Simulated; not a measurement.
CH$_{9}$FN$_{2}$Si$_{2}$, SMILES `C[Si@H](N)[Si@@H](N)F`, relaxed with RKS PBE0-D4/def2-TZVP from a GFN2-xTB geometry. The force threshold is 0.005 eV/Å; the program also tests the step.

The species carries charge 0 and has multiplicity 1.

Start:

```xyz
15

C     1.258    0.942    1.622
Si   -0.319    0.271    0.801
N    -0.260   -1.436    1.082
Si   -0.320    0.566   -1.472
N    -0.705   -0.919   -2.254
F    -1.569    1.495   -1.923
H     1.365    2.009    1.454
H     1.241    0.783    2.696
H     2.148    0.456    1.234
H    -1.454    0.944    1.481
H    -0.071   -1.773    2.013
H    -0.959   -2.018    0.648
H     0.785    1.314   -2.089
H    -0.137   -1.729   -2.076
H    -1.004   -0.906   -3.216
```

(1) How much energy does the relaxation release, and in how many steps? (An estimate is asked.)

(2) Which bonds change most? (An estimate is asked.)

(3) Give the relaxed structure. (An estimate is asked.)

## Answers

(1) The calculation gave: 26.19 kJ/mol, in 22 steps, 1 of them rejected.

(2) The calculation gave: Si2–Si4 from 2.292 to 2.343 Å; C1–Si2 from 1.900 to 1.869 Å; Si4–N5 from 1.722 to 1.702 Å; Si4–H13 from 1.470 to 1.486 Å.

(3) The calculation gave: 
```xyz
15

C     1.416    0.623    1.354
Si   -0.369    0.374    0.860
N    -0.780   -1.287    1.155
Si   -0.661    0.626   -1.451
N     0.221   -0.649   -2.155
F    -2.245    0.572   -1.775
H     1.722    1.658    1.184
H     1.563    0.405    2.415
H     2.073   -0.028    0.772
H    -1.201    1.365    1.615
H    -0.515   -1.696    2.040
H    -1.704   -1.602    0.901
H    -0.197    1.893   -2.073
H     0.253   -1.548   -1.702
H     0.424   -0.707   -3.139
```

Wall-clock time of a run on this molecule (15 atoms): PBE0-D4/def2-TZVP relaxation, 33 s. It ran on one NVIDIA H100 GPU, with 2 threads of AMD EPYC 7R13. The host and GPU were shared, and the program was a development build.
